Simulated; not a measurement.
A run for the program: U-PBE/def2-TZVPP on H6InN (SMILES N.[InH3]), a point of a bond scan (R = 1.775 Å). Elements past Kr take the def2 small-core potentials; no spin–orbit coupling.

Input:
```yaml
crystal:
  periodic: [false, false, false]
  atoms:
    - {symbol: In, position_ang: [-0.31955275, -0.04954558, 0.23611155]}
    - {symbol: H, position_ang: [0.53990226, -0.80253551, 1.55008233]}
    - {symbol: H, position_ang: [-0.72353603, 1.64023886, 0.35273930]}
    - {symbol: H, position_ang: [-1.21100691, -1.05393768, -0.87234772]}
    - {symbol: N, position_ang: [1.61916781, 0.25104651, -1.19637280]}
    - {symbol: H, position_ang: [1.15862491, 1.02887475, -2.72369723]}
    - {symbol: H, position_ang: [2.04781425, -0.64205645, -1.41350722]}
    - {symbol: H, position_ang: [2.31473594, 0.83317866, -0.74269321]}
basis:
  gaussian:
    orbitals: def2-TZVPP
hamiltonian:
  xc: {name: PBE}
magnetization: {spin_polarized: true, initial_magnetization: 0}
```

Output:

```
WARN dft: RAYON_NUM_THREADS=1 ignored (pool sized by the plan → 1); use --threads N
Functional definition: PBE
integrals: 0.06 GiB planned
897 factors; their error is unknown
mean field: 0.63 GiB planned
mean field evaluation 1: about -6744.3083 eV, gradient 5.1e1 eV
mean field evaluation 2: about -6696.3542 eV, gradient 9.2e1 eV
mean field evaluation 4: about -6753.4474 eV, gradient 1.6e1 eV
mean field evaluation 8: about -6756.5242 eV, gradient 5.8e-1 eV
mean field evaluation 16: about -6756.5176 eV, gradient 5.5e-3 eV
mean field evaluation 32: about -6753.1058 eV, gradient 6.4e-5 eV
mean field evaluation 64: about -6753.2017 eV, gradient 1.8e0 eV
mean field -6756.51759819 eV, -248.2974420015 hartree, gradient 1.1e-5 eV, S^2 0.000000; 6 other end points of the search recorded, 0 dependent functions left out
reference -6756.51766210 eV, -248.2974443500 hartree; 17, 17 occupied and 148, 148 virtual orbitals, 897 factors
Total energy: -6756.51766210 eV, -248.2974443500 hartree
```

The calculation finished and met its thresholds.

Cost: about 24 core-seconds (a rough figure).
